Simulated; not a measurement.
CH3GeNO, SMILES `[NH2][Ge][CH]=O` (charge 0, multiplicity 1).

Cartesian coordinates (Å):
SMILES: [NH2][Ge][CH]=O
```xyz
7

N      1.3435    -0.1007     0.2053
Ge     0.5292     1.0021    -0.9574
C     -1.3253     0.2741    -0.2667
O     -1.4019    -0.5742     0.5851
H      0.7900    -0.7023     0.8056
H      2.3387    -0.1893     0.3243
H     -2.2742     0.6811    -0.6960
```
Charge 0, spin multiplicity 1.

Give the natural occupations of the active orbitals, the CASSCF energy and the corrected energy for frozen-core SC-NEVPT2@CASSCF(2e,2o)/cc-pVTZ // PBE0-D3(BJ)/def2-TZVP run with an electronic-structure code.


```yaml
natural_occupations: 1.92, 0.08
CASSCF energy: -2244.4058 Ha
corrected_energy: -2245.1445 Ha
```
